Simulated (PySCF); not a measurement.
Po (polonium, neutral): UHF calculation

Configuration: [Xe] 4f14 5d10 6s1 6p5, high-spin 3P determinant (an excited configuration). Computed with PySCF 2.14 in x2c-QZVPPall (16s10p9d6f1g, 142 functions), with scalar relativity by spin-free X2C-1e.

| Item | Value |
| --- | --- |
| Total energy | -22191.397211 hartree |
| One-electron energy | -30313.7195 hartree |
| Hartree (Coulomb) energy | 8528.4487 hartree |
| Exchange energy | -406.1264 hartree |
| ⟨S²⟩ | 2.0490 |
| ⟨L²⟩ | 2.026 |
| Sum of ⟨r⟩ | 51.52 bohr |
| Sum of ⟨r²⟩ | 79.80 bohr² |
| Traceless quadrupole moment −½Σ⟨3z² − r²⟩ along its main axis | 3.69 e·bohr² |
| Langevin diamagnetic susceptibility | -63.2 ×10⁻⁶ cm³/mol |

```json
{"shell": "1s α", "electrons": "1", "mean orbital energy (hartree)": "-3440.86215", "spread (hartree)": "0", "rms radius, mean of both spins (bohr)": "0.0175"}
{"shell": "1s β", "electrons": "1", "mean orbital energy (hartree)": "-3440.85537", "spread (hartree)": "0", "rms radius, mean of both spins (bohr)": "0.0175"}
{"shell": "2s α", "electrons": "1", "mean orbital energy (hartree)": "-626.96466", "spread (hartree)": "0", "rms radius, mean of both spins (bohr)": "0.0706"}
{"shell": "2s β", "electrons": "1", "mean orbital energy (hartree)": "-626.96073", "spread (hartree)": "0", "rms radius, mean of both spins (bohr)": "0.0706"}
{"shell": "2p α", "electrons": "3", "mean orbital energy (hartree)": "-537.76903", "spread (hartree)": "0.00126", "rms radius, mean of both spins (bohr)": "0.0654"}
{"shell": "2p β", "electrons": "3", "mean orbital energy (hartree)": "-537.76689", "spread (hartree)": "0.00071", "rms radius, mean of both spins (bohr)": "0.0654"}
{"shell": "3s α", "electrons": "1", "mean orbital energy (hartree)": "-154.99015", "spread (hartree)": "0", "rms radius, mean of both spins (bohr)": "0.180"}
{"shell": "3s β", "electrons": "1", "mean orbital energy (hartree)": "-154.98352", "spread (hartree)": "0", "rms radius, mean of both spins (bohr)": "0.180"}
{"shell": "3p α", "electrons": "3", "mean orbital energy (hartree)": "-129.09832", "spread (hartree)": "0.00287", "rms radius, mean of both spins (bohr)": "0.183"}
{"shell": "3p β", "electrons": "3", "mean orbital energy (hartree)": "-129.09423", "spread (hartree)": "0.00009", "rms radius, mean of both spins (bohr)": "0.183"}
{"shell": "3d α", "electrons": "5", "mean orbital energy (hartree)": "-102.01095", "spread (hartree)": "0.00232", "rms radius, mean of both spins (bohr)": "0.168"}
{"shell": "3d β", "electrons": "5", "mean orbital energy (hartree)": "-102.00974", "spread (hartree)": "0.00166", "rms radius, mean of both spins (bohr)": "0.168"}
{"shell": "4s α", "electrons": "1", "mean orbital energy (hartree)": "-37.60726", "spread (hartree)": "0", "rms radius, mean of both spins (bohr)": "0.393"}
{"shell": "4s β", "electrons": "1", "mean orbital energy (hartree)": "-37.59550", "spread (hartree)": "0", "rms radius, mean of both spins (bohr)": "0.393"}
{"shell": "4p α", "electrons": "3", "mean orbital energy (hartree)": "-28.94380", "spread (hartree)": "0.00594", "rms radius, mean of both spins (bohr)": "0.419"}
{"shell": "4p β", "electrons": "3", "mean orbital energy (hartree)": "-28.93670", "spread (hartree)": "0.00123", "rms radius, mean of both spins (bohr)": "0.419"}
{"shell": "4d α", "electrons": "5", "mean orbital energy (hartree)": "-18.66529", "spread (hartree)": "0.00565", "rms radius, mean of both spins (bohr)": "0.444"}
{"shell": "4d β", "electrons": "5", "mean orbital energy (hartree)": "-18.66196", "spread (hartree)": "0.00427", "rms radius, mean of both spins (bohr)": "0.444"}
{"shell": "4f α", "electrons": "7", "mean orbital energy (hartree)": "-7.46670", "spread (hartree)": "0.00624", "rms radius, mean of both spins (bohr)": "0.466"}
{"shell": "4f β", "electrons": "7", "mean orbital energy (hartree)": "-7.46393", "spread (hartree)": "0.00513", "rms radius, mean of both spins (bohr)": "0.466"}
{"shell": "5s α", "electrons": "1", "mean orbital energy (hartree)": "-7.32669", "spread (hartree)": "0", "rms radius, mean of both spins (bohr)": "0.866"}
{"shell": "5s β", "electrons": "1", "mean orbital energy (hartree)": "-7.29824", "spread (hartree)": "0", "rms radius, mean of both spins (bohr)": "0.866"}
{"shell": "5p α", "electrons": "3", "mean orbital energy (hartree)": "-4.75314", "spread (hartree)": "0.01454", "rms radius, mean of both spins (bohr)": "0.978"}
{"shell": "5p β", "electrons": "3", "mean orbital energy (hartree)": "-4.73733", "spread (hartree)": "0.00192", "rms radius, mean of both spins (bohr)": "0.978"}
{"shell": "5d α", "electrons": "5", "mean orbital energy (hartree)": "-1.65015", "spread (hartree)": "0.01960", "rms radius, mean of both spins (bohr)": "1.25"}
{"shell": "5d β", "electrons": "5", "mean orbital energy (hartree)": "-1.62584", "spread (hartree)": "0.00886", "rms radius, mean of both spins (bohr)": "1.25"}
{"shell": "6s α", "electrons": "1", "mean orbital energy (hartree)": "-0.94884", "spread (hartree)": "0", "rms radius, mean of both spins (bohr)": "2.23"}
{"shell": "6p α", "electrons": "3", "mean orbital energy (hartree)": "-0.40167", "spread (hartree)": "0.04660", "rms radius, mean of both spins (bohr)": "3.00"}
{"shell": "6p β", "electrons": "2", "mean orbital energy (hartree)": "-0.27224", "spread (hartree)": "0", "rms radius, mean of both spins (bohr)": "3.00"}
```

Spin-orbit coupling, absent here, splits the open shell strongly.

Densities and radii are taken from the X2C orbitals without a picture-change correction, which distorts them close to the nucleus.

Spin-orbit constants ζ (cm⁻¹) from the X2C one-electron operator on these orbitals: bare nucleus, nucleus screened by l(l+1)(2l+1)/3 electrons, and screened by the Breit-Pauli mean field of the electrons.

```
shell      bare  screened nucleus  mean field
   2p  12040000          11750000         n/a
   3p   2733000           2668000         n/a
   3d    420000            370000         n/a
   4p    674100            658000         n/a
   4d     93190             82090         n/a
   4f     20250             13500         n/a
   5p    125900            122900         n/a
   5d     12110             10670         n/a
   6p     12630             12330         n/a
```

To first order the Landé constant is A = -6163 cm⁻¹, so the lowest level has J = 2 and lies 0.764 eV below the centre of the term. This holds in LS coupling only.
